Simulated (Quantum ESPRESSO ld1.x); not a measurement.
Species: Fr62+. Configuration: [Ar] 3d7. Method: non-relativistic Kohn-Sham, LDA (Slater exchange, VWN5 correlation), spin-unpolarised, spherical densities, point nucleus; relativity is left out, which matters for an element this heavy; computed with ld1.x of Quantum ESPRESSO 7.5.

Normalised radial functions P(r) = r R(r), r in bohr:

```
   r/bohr * 2p, o 3s, + 3p (the largest magnitude, 3.89, reaches the edge; | marks zero, & curves that meet)
 0.001176                             & o
 0.001685                             &  o
 0.002396                             &   o
 0.003434                             +*   o
 0.004883                             |+*   o
    0.007                             | +*   o
 0.009953                             |  +  *o
  0.01427                             |    &    *
  0.02028                             |o      +       *
  0.02907                        o    |          +          *
  0.04134                   o         |          +               *
  0.05925                   o         |     +                   *
  0.08425                         +  o|                  *
   0.1208             +               |        *   o
   0.1717          +                  | *                o
   0.2461                  +          *           o
     0.35                          +  *  o
   0.5016                             &
   0.7133                             &
    1.022                             &
```

2p: eigenvalue -18800.0 eV, 0 radial nodes, <r> = 0.0613 bohr, 90 % of the charge inside 0.0987 bohr. 3s: eigenvalue -7399.6 eV, 2 radial nodes at r = 0.0223, 0.0868 bohr, <r> = 0.176 bohr, 90 % of the charge inside 0.254 bohr. 3p: eigenvalue -7178.8 eV, 1 radial node at r = 0.0746 bohr, <r> = 0.166 bohr, 90 % of the charge inside 0.245 bohr.

Cost: the calculation behind this took 0.87 s of wall time on one thread (processor not recorded).
